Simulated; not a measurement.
**Isomers**

Structures of C$_{2}$H$_{6}$AlB, singlet, relaxed at PBE0-D4/def2-TZVP (vibrations not checked; lower isomers may exist, and structures with a doubtful reference or unclear bonds are left out). Program: an electronic-structure code. Basis: def2-TZVPP. Cores are frozen in the correlated methods. B3LYP uses VWN-RPA correlation.

Question: Rank them by CCSD(T) energy, lowest first, and give each one's height above the lowest. Links in brackets join atoms within 1.22 times the sum of their covalent radii (1.1 for two metals). (An estimate is asked for; the value comes from the calculation.)
A.
C₂H₆AlB ([BH2][C]([CH2])[AlH2])
```
10
angstrom
B -1.4086 0.3672 -0.7245
C -0.1304 -0.2674 -0.2879
C 0.6503 -1.3298 -0.5062
Al 0.6756 0.8806 1.1122
H -1.4082 1.2116 -1.5773
H -2.4245 0.1718 -0.1160
H 0.3895 -2.0957 -1.2356
H 1.5855 -1.4962 0.0247
H 2.0574 0.3397 1.6654
H 0.0134 2.2183 1.6453
```
B.
C₂H₆AlB ([CH2][CH][BH][AlH2])
```
10
angstrom
C 1.3603 0.8809 0.5477
C 0.9936 -0.3914 0.7516
B -0.2033 -1.0276 0.0188
Al -1.7693 0.0372 -0.9489
H 2.2610 1.3114 0.9779
H 0.7785 1.5413 -0.0916
H 1.6384 -0.9905 1.3949
H -0.2466 -2.2325 0.0055
H -3.1729 0.2599 -0.2224
H -1.6397 0.6112 -2.4336
```
C.
C₂H₆AlB ([AlH2][CH]1[BH][CH2]1)
```
10
angstrom
Al -0.6668 1.6172 0.2658
C 0.2789 -0.0347 0.5260
B -0.3439 -1.3615 0.1596
C 0.7487 -0.8242 -0.7416
H -1.2705 1.9159 -1.1728
H -0.8376 2.6437 1.4636
H 0.8877 -0.0442 1.4320
H -1.0539 -2.2503 0.4901
H 0.5364 -0.3497 -1.6958
H 1.7210 -1.3123 -0.7269
```
D.
C₂H₆AlB ([CH2][B][CH2][AlH2])
```
10
angstrom
C -0.4205 1.9894 0.4841
B -0.4384 0.8066 -0.2373
C -0.3634 -0.5269 -0.8973
Al 0.7776 -1.5918 0.3264
H 0.1213 2.0939 1.4196
H -0.9440 2.8838 0.1626
H 0.1594 -0.5284 -1.8584
H -1.3161 -1.0629 -0.9449
H 0.0863 -2.4314 1.4746
H 2.3378 -1.6323 0.0706
```

Answer: The calculation gives: D (0.0 kJ/mol), A (21.6 kJ/mol), C (40.3 kJ/mol), B (55.5 kJ/mol). Heights count from the lowest.

Question: Do PBE-D4, r2SCAN-D4, PBE0-D4, B3LYP-D4, wB97M-V, HF, MP2 give the same order? (Judge from chemistry; the calculation decides.)

Answer: Computed: Lowest first: HF D < A < B < C. The others agree with CCSD(T).

No T1 diagnostic of these runs exceeds 0.014. The restricted Hartree–Fock reference is unstable towards an unrestricted one at one or more of these structures.

For scale, one of the runs: CCSD(T)/def2-TZVPP, 219 basis functions, launched by `dft run in.yaml --threads 2 --pin off --events-out ev --progress --plain --max-ram 4352MiB`. Hardware: 2 CPU threads of an Intel Xeon Platinum 8259CL, shared host. Wall time 87 s; peak host memory 3.2 GiB.
